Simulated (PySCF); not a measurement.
Isomers of C5H6. All species are isolated molecules in the gas phase. One relaxed conformer stands for each flexible species; it need not be the lowest. Strings in code marks are SMILES.

Computed with PBE-D3(BJ)/def2-TZVP // B3LYP-D3(BJ)/def2-TZVP (PySCF). All candidates: neutral, multiplicity 1. 

The LUMO is -2.31 eV, the HOMO–LUMO gap comes out as 2.01 eV and the HOMO is -4.32 eV.

Problem. Name which member has these values.
A. `CC1=CC=C1`
B. `C=C=CC=C`
C. `C=C=C=CC`
D. `C#CC1CC1`

Solution. A, `CC1=CC=C1`. The others give `C#CC1CC1`: -0.06 eV, 5.97 eV, -6.03 eV; `C=C=C=CC`: -2.18 eV, 3.55 eV, -5.74 eV; `C=C=CC=C`: -1.63 eV, 4.06 eV, -5.70 eV
